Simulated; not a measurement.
Total energies of C5H5NO2, SMILES `CN1C(=O)C=CC1=O`.

Cartesian coordinates in Å:
```
C 0.3614 1.2911 -1.3440
N 0.0878 0.3127 -0.3258
C -0.5847 -0.8791 -0.5389
O -1.0345 -1.2539 -1.5895
C -0.6331 -1.5710 0.7856
C -0.0229 -0.8072 1.6834
C 0.4627 0.4320 1.0022
O 1.0546 1.3612 1.4845
H 1.3192 1.0988 -1.8330
H 0.3930 2.2769 -0.8820
H -0.4304 1.2493 -2.0907
H -1.1079 -2.5331 0.9101
H 0.1346 -0.9778 2.7382
```

Charge 0, multiplicity 1. All single points use the PBE0-D4/def2-TZVP geometry. Basis def2-TZVPP.

RPA on PBE orbitals: Hartree–Fock energy of these orbitals -396.50459 Eh, correlation -2.23005 Eh (frozen core).

```
             functional                                       kind  energy without D4 (Eh)  D4 term (kJ/mol)
                    PBE                                        GGA              -398.44780             -32.6
                 B97M-V                         meta-GGA with VV10              -398.86365                 –
                   PBE0         global hybrid, 25 % exact exchange              -398.45660             -27.4
                  B3LYP                        global hybrid, 20 %              -398.90831             -52.0
                r2SCANh                      meta-GGA hybrid, 10 %              -398.67139              -8.8
HSE06 (plane-wave form)                            screened hybrid              -398.43693             -25.3
              CAM-B3LYP                     range-separated hybrid              -398.73017             -27.4
                ωB97X-V       range-separated hybrid GGA with VV10              -398.78467                 –
                ωB97M-V  range-separated hybrid meta-GGA with VV10              -398.77757                 –
               PBE-QIDH                              double hybrid              -398.39041                 –
```

(1) Give the same for LDA (SPW92), revPBE, BLYP, r2SCAN, r2SCAN0, BHLYP, LC-ωPBE, B2PLYP. (An estimate is asked.)

B3LYP takes the VWN-RPA correlation (the form of Gaussian; ORCA's B3LYP/G). HSE06 is the plane-wave form, built on full-range PBE exchange. The double hybrids freeze the cores in their second-order part.

Answers

(1) The program gave:
```tsv
functional	kind	energy without D4 (Eh)	D4 term (kJ/mol)
LDA (SPW92)	LDA	-395.64139	–
revPBE	GGA	-398.79427	-109.6
BLYP	GGA	-398.79760	-72.8
r2SCAN	meta-GGA	-398.69553	-8.4
r2SCAN0	meta-GGA hybrid, 25 %	-398.63723	-9.6
BHLYP	global hybrid, 50 %	-398.67942	-36.3
LC-ωPBE	long-range corrected hybrid	-398.64072	–
B2PLYP	double hybrid	-398.60226	–
```

LC-ωPBE has ω = 0.4 bohr⁻¹.

Wall times of runs on this molecule (13 atoms): PBE0-D4/def2-TZVPP single point, 3.2 s; B97M-V/def2-TZVPP single point, 4 s; LC-wPBE/def2-TZVPP single point, 4.3 s; wB97M-V/def2-TZVPP single point, 7.5 s; PBE0-D4/def2-TZVP relaxation, 17 s; PBE0-D4/def2-TZVP vibrational analysis, 3.8 min. They ran on one NVIDIA H100 GPU, with 2 threads of AMD EPYC 7R13. The hosts and some GPUs were shared with other jobs. The program was a development build.
